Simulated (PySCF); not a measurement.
C₂H₇F₃OSi₂.
Numbering: `[CH3:1][Si@@H:2]([O:3][SiH3:4])[C:5]([F:6])([F:7])[F:8]` (hydrogens: H9, H10, H11 on C1; H12 on Si2; H13, H14, H15 on Si4)

Geometry (PBE0-D3(BJ)/def2-SVP, Å), atoms numbered from 1 in this order:
```
atom  x, y, z in Å
C1    -1.1763    1.8664   -0.6129
Si2   -0.4208    0.1753   -0.6590
O3     1.1614    0.2221   -0.1899
Si4    2.4356   -0.7193    0.3277
C5    -1.3143   -0.9635    0.6205
F6    -1.4013   -0.3909    1.8328
F7    -2.5622   -1.2827    0.2434
F8    -0.6410   -2.1192    0.7833
H9    -2.2314    1.8282   -0.9256
H10   -1.1297    2.2776    0.4067
H11   -0.6403    2.5503   -1.2885
H12   -0.5614   -0.4985   -1.9810
H13    2.5411   -1.9476   -0.5141
H14    3.6786    0.0900    0.1922
H15    2.2398   -1.1049    1.7544
```

All values: B3LYP/def2-SVPD (PySCF, non-relativistic), on one gas-phase PBE0-D3(BJ)/def2-SVP geometry that isn't relaxed in the solvent. The solvent is an IEF-PCM continuum (van der Waals radii × 1.2), and excitations are vertical TDDFT with non-equilibrium linear response and a frozen core. The model holds no explicit solvent molecules, cavitation or dispersion.

Gas-phase singlets (H = HOMO, L = LUMO):

```tsv
state	E (eV)	λ (nm)	f	leading configurations
S1	7.137	174	0.000	H→L 93%
S2	7.286	170	0.001	H-1→L 93%
S3	7.987	155	0.012	H→L+1 94%
S4	8.053	154	0.004	H-2→L 85%
S5	8.155	152	0.066	H-1→L+1 88%
```

What are the lowest 5 singlets in benzene (ε = 2.271)?

| state | E (eV) | λ (nm) | f | leading configurations | change by rank (eV) |
| --- | --- | --- | --- | --- | --- |
| S1 | 7.148 | 173 | 0.000 | H→L 93% | +0.011 |
| S2 | 7.278 | 170 | 0.001 | H-1→L 92% | -0.008 |
| S3 | 8.047 | 154 | 0.019 | H→L+1 70%, H-2→L 20% | +0.060 |
| S4 | 8.068 | 154 | 0.020 | H-2→L 66%, H→L+1 22% | +0.015 |
| S5 | 8.146 | 152 | 0.006 | H-3→L 73%, H→L+3 9% | -0.009 |

How do the frontier levels move from gas to benzene?

```
orbital  gas (eV)  solvent (eV)  change (eV)                      Löwdin shares, gas                 Löwdin shares, solvent
 LUMO+2      0.44          0.51        +0.07  Si4 40 %, H14 12 %, H13 11 %, H15 10 %  Si4 36 %, H14 11 %, H13 10 %, H15 9 %
 LUMO+1      0.19          0.34        +0.15     Si2 20 %, C1 20 %, H11 10 %, H9 8 %     Si2 21 %, C1 18 %, H11 8 %, H9 7 %
   LUMO     -0.41         -0.31        +0.10    Si4 26 %, Si2 16 %, O3 13 %, H13 9 %   Si4 26 %, Si2 16 %, O3 13 %, H13 9 %
   HOMO     -8.63         -8.56        +0.07    O3 28 %, Si4 12 %, C5 11 %, H15 11 %  O3 30 %, Si4 13 %, H15 12 %, Si2 10 %
 HOMO-1     -8.77         -8.66        +0.11    O3 31 %, Si4 15 %, H13 14 %, C1 11 %   O3 29 %, Si4 13 %, C1 13 %, H13 12 %
 HOMO-2     -9.48         -9.40        +0.08  Si4 21 %, H14 16 %, H15 10 %, Si2 10 %   Si4 21 %, H14 17 %, Si2 10 %, C5 8 %
 HOMO-3     -9.66         -9.54        +0.12   Si4 18 %, C1 18 %, Si2 17 %, H13 13 %  Si4 18 %, Si2 17 %, C1 15 %, H13 13 %
```

The HOMO–LUMO gap goes from 8.22 to 8.25 eV.

Of two timed runs behind this (TDDFT B3LYP/def2-SVPD; inputs of 15 atoms), the shorter needed 53 s of wall time and the longer 6.7 min, on one thread of Arm Neoverse V2. The hosts were shared with other jobs.
